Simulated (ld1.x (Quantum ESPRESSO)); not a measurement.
Ra (Z = 88): TM pseudisation with PBE, fully relativistic reference atom.

* Element: Ra (Z = 88)
* Generator: ld1.x (Quantum ESPRESSO) 7.5
* Type: norm-conserving Troullier–Martins (Kleinman–Bylander form)
* Functional: PBE
* Relativity: fully relativistic
* Frozen core: [Xe] 4f14 5d10
* Valence charge: 10
* Reference configuration: 6s2 6p6 6d0 7s2 7p0
* Partial waves: 6s (bound): rc 2.00 bohr; 6d (bound, empty): rc 1.10 bohr; 6p (bound): rc 3.70 bohr
* Local potential: the p channel
* Core correction: none

Open shells are filled in proportion to 2j + 1 (rel_dist='average').

Occupied shells without a wave of their own: 7s. They enter only through the test configuration that unscreens the potential.

All-electron outer shells of the reference configuration (PBE, scalar-relativistic, ld1.x):

```
shell  level (eV)  outermost node (bohr)  outermost maximum (bohr)
   5p     -159.62                   0.43                      0.77
   5d      -69.20                   0.46                      0.88
   6s      -34.97                   0.86                      1.53
   6p      -16.58                   0.98                      1.84
   7s       -3.28                   2.00                      4.10
   6d       -1.31                   1.22                      3.03
   7p       -1.01                   2.56                      5.74
```

Task: Is a potential produced?

Result: No. ld1.x (Quantum ESPRESSO) 7.5 stopped with "run_pseudo: Errors in PS-KS equation": the pseudo-atom solver did not find the valence states with the expected number of nodes, which is the usual sign of a ghost state. The 6d radius of 1.10 bohr lies inside the outermost node of the all-electron wave at 1.22 bohr. Before that it printed "Warning: n=2, l=0 expected 1 nodes, found 2".

Run time: the run behind this lasted 0.82 s of wall time on one thread (processor not recorded).
